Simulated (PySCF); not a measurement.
Work out the structure from these simulated measurements.

Formula: C4H10SSi.

- Triplet: lowest triplet excitation (Tamm–Dancoff): 4.74 eV [TDA PBE0/def2-SVPD]
- NMR, other nuclei: isotropic shieldings of nuclei other than C and H, by class: 390 (1 Si), 474 (1 S) ppm [GIAO PBE0/pcSseg-1]
- Valence photoelectron: vertical ionisation energy: 8.24 eV [ΔSCF PBE0/def2-SVPD]
- 13C NMR: chemical shifts (computed TMS as zero) by class: 44.9 (1 C), 18.9 (2 C), 18.9 (1 C) ppm [GIAO PBE0/pcSseg-1]
- UV, first state: lowest singlet excitation: 5.13 eV (242 nm, f = 0.004) [TDDFT PBE0/def2-SVPD]
- Rotational structure: rotational constants A, B, C: 5.801, 1.266, 1.110 GHz [PBE0-D3(BJ)/def2-SVP]
- Dipole: 1.48 D [PBE0/def2-SVPD]
- UV, strongest line: among the 10 lowest singlet transitions: S4 at 6.30 eV (197 nm, f = 0.026) [TDDFT PBE0/def2-SVPD]
- 1H NMR: chemical shifts (computed TMS as zero) by class: 4.82 (1 H), 4.64 (1 H), 3.18 (1 H), 1.92 (3 H), 1.50 (2 H), 1.12 (2 H) ppm [GIAO PBE0/pcSseg-1]

The electronic properties come from PySCF, for the isolated species, density fitting. Levels stand in brackets. Geometry: PBE0-D3(BJ)/def2-SVP, one conformer, isolated molecule. Each NMR value is the plain mean over a class of atoms that symmetry, rotation or inversion makes alike.

Problem. What is the compound? Reason from the data.

Solution. Numbering: `[CH3:1][S:2][CH:3]1[CH2:4][SiH2:5][CH2:6]1`. Its formula, C4H10SSi, gives 1 degree of unsaturation: 1 ring and 0 π bonds in the structure found. 4 carbons fall into 3 classes; from least to most shielded: ring sp3 carbon bound to sulfur [C3] (44.9 ppm), ring sp3 carbon bound to silicon [C4/C6] (18.9 ppm, 2 C, up to 3.2 ppm apart in this geometry), S-methyl carbon [C1] (18.9 ppm). Hydrogen classes from least to most shielded: 1 H on an SiH2 silicon, Si5 (4.82 ppm), 1 H on an SiH2 silicon, Si5 (4.64 ppm), 1 H on an sp3 carbon bound to sulfur, C3 (3.18 ppm), 3 H on an S-methyl carbon, C1 (1.92 ppm), 2 H on 2 like atoms (sp3 carbon bound to silicon), C4/C6 (1.50 ppm), 2 H on 2 like atoms (sp3 carbon bound to silicon), C4/C6 (1.12 ppm). The other shieldings belong to: 390 ppm, SiH2 silicon [Si5]; 474 ppm, sulfide sulfur [S2]. The first electron is taken from the HOMO, whose largest Löwdin shares are 0.68 on the sulfide sulfur, 0.10 on the S-methyl carbon, 0.08 on the sp3 carbon bound to sulfur and 0.05 on an sp3 carbon bound to silicon. The optimised geometry has point group C1 and is an asymmetric top. Structure: `CSC1C[SiH2]C1`. Computed isomers that give other values at the same levels: `C=CCCS[SiH3]` (rotational constant A: 4.924 GHz; this holds for the one conformer computed). The assignments are read from this structure; whether some other isomer fits the data as well wasn't checked.

Shape of the structure used: `[CH3:1][S:2][CH:3]1[CH2:4][SiH2:5][CH2:6]1`: C1–S2–C3–C4 179°.

Wall time of the runs with 16 atoms in the input: PBE0/pcSseg-1 NMR shielding, 20 s; PBE0-D3(BJ)/def2-SVP geometry optimisation (2 runs), 33 s to 1.8 min each; TDDFT PBE0/def2-SVPD, 74 s. They ran on one thread of Arm Neoverse V2 (where recorded). This isn't a like-for-like benchmark. Some hosts were shared with other jobs, which can slow a run.
